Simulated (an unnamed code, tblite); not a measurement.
Removing and adding an electron: Ni diphenylporphyrin (C₃₂H₂₀N₄Ni). Charge 0, multiplicity 1. Geometry: r2SCAN-D4/def2-SVP. The unnamed code, gas phase; energy differences of separate SCF runs; the oxidised species was run as a doublet alone; the reduced species was run as a doublet alone.

Cartesian coordinates in Å:
```
C -1.078 -5.081 -5.750
C -1.560 -5.361 -4.467
C -1.365 -4.445 -3.429
C -0.685 -3.239 -3.663
C -0.205 -2.966 -4.954
C -0.400 -3.882 -5.991
C -0.478 -2.260 -2.556
C -1.438 -1.281 -2.328
C -2.636 -1.165 -3.119
C -3.330 -0.106 -2.615
C -2.550 0.410 -1.525
N -1.387 -0.309 -1.346
C -2.950 1.496 -0.771
C -2.213 2.006 0.280
C -2.643 3.137 1.053
C -1.680 3.354 1.991
C -0.670 2.349 1.778
N -1.001 1.519 0.723
C 0.477 2.260 2.557
C 0.686 3.239 3.663
C 1.368 4.443 3.427
C 1.564 5.361 4.463
C 1.081 5.085 5.746
C 0.401 3.888 5.989
C 0.204 2.970 4.954
C 1.436 1.279 2.329
C 2.634 1.162 3.121
C 3.327 0.104 2.618
C 2.548 -0.413 1.527
N 1.386 0.307 1.348
C 2.948 -1.499 0.774
C 2.212 -2.007 -0.278
C 2.643 -3.138 -1.052
C 1.680 -3.354 -1.991
C 0.670 -2.349 -1.777
N 0.999 -1.521 -0.721
H -1.232 -5.798 -6.562
H -2.091 -6.297 -4.272
H -1.740 -4.659 -2.424
H 0.325 -2.026 -5.138
H -0.021 -3.658 -6.992
H -2.891 -1.821 -3.949
H -4.286 0.306 -2.936
H -3.897 1.978 -1.020
H -3.571 3.682 0.880
H -1.635 4.117 2.766
H 1.744 4.655 2.421
H 2.097 6.296 4.267
H 1.235 5.804 6.557
H 0.021 3.667 6.991
H -0.327 2.031 5.139
H 2.889 1.819 3.951
H 4.283 -0.309 2.939
H 3.896 -1.980 1.022
H 3.571 -3.682 -0.881
H 1.635 -4.116 -2.767
Ni -0.001 -0.001 0.001
```

The xTB rows come from tblite. B3LYP takes the VWN-RPA correlation. Single mean-field runs in def2-SVP are fitted with def2-universal-jkfit. HOMO above LUMO, or a gap near zero within one spin, warns that the state may not be the lowest or that an electron is smeared out.

Q: Estimate orbital energies and vertical ionisation energies and electron affinities at: GFN1-xTB; GFN2-xTB; PBE-D4/def2-SVP; r2SCAN-D4/def2-SVP; B3LYP-D4/def2-SVP.

A: 
```
             level  −HOMO (eV)  vertical IE (eV)  −LUMO (eV)  vertical EA (eV)  HOMO–LUMO gap (eV)  IE − EA (eV)                                                                                                                                                                                                   remarks
          GFN1-xTB       10.66             12.35        8.91              7.24                1.75          5.11                                                                                                                                                                                                         –
          GFN2-xTB        9.71             11.56        8.05              6.34                1.66          5.23                                                                                                                                                                                                         –
   PBE-D4/def2-SVP        4.64                 –        3.00              1.22                1.64             –                                                                                          HOMO above zero (-1 doublet), gap within one spin near zero (-1 doublet), restricted singlet, untested (singlet)
r2SCAN-D4/def2-SVP        4.83              6.73        2.85              1.27                1.98          5.45  HOMO above zero (-1 doublet), gap within one spin near zero (+1 doublet), restricted singlet, untested (singlet), spin-contaminated (⟨S²⟩ 0.89) (-1 doublet), spin-contaminated (⟨S²⟩ 0.95) (+1 doublet)
 B3LYP-D4/def2-SVP        5.41              6.69        2.31              1.21                3.10          5.48                                              HOMO above zero (-1 doublet), restricted singlet, untested (singlet), spin-contaminated (⟨S²⟩ 0.95) (-1 doublet), spin-contaminated (⟨S²⟩ 1.01) (+1 doublet)
```

Run but left out: PBE-D4/def2-SVP (charge +1 doublet: an occupied level 0.00 eV above an empty one); r2SCANh-D4/def2-SVP, PBE0-D4/def2-SVP, ωB97M-V/def2-SVP (charge +1 doublet: ⟨S²⟩ 1.15 to 1.17, where a pure state has 0.75); r2SCANh-D4/def2-SVP, PBE0-D4/def2-SVP, ωB97M-V/def2-SVP (charge -1 doublet: ⟨S²⟩ 1.07 to 1.12, where a pure state has 0.75).   A HOMO above zero means that the electron is unbound at that level or that self-interaction error raises the level; the energy of removing that electron tells which. Raw xTB energy differences between charge states are shifted by several eV; the methods need an empirical correction for them. Sets without diffuse functions give affinities that are too small.

Wall-clock times with 57 atoms in the input: PBE-D4/def2-SVP single point in the unnamed code (2 runs), 12 to 25 s each on one NVIDIA H100 GPU, with 2 threads; B3LYP-D4/def2-SVP single point in the unnamed code (3 runs), 19 to 29 s each on one NVIDIA H100 GPU, with 2 threads; r2SCAN-D4/def2-SVP single point in the unnamed code (3 runs), 21 to 36 s each on one NVIDIA H100 GPU, with 2 threads. They ran on 2 threads of AMD EPYC 7R13, plus one NVIDIA H100 GPU. Each time covers all that its run computed. The hosts and some GPUs were shared with other jobs. The unnamed code was a development build.
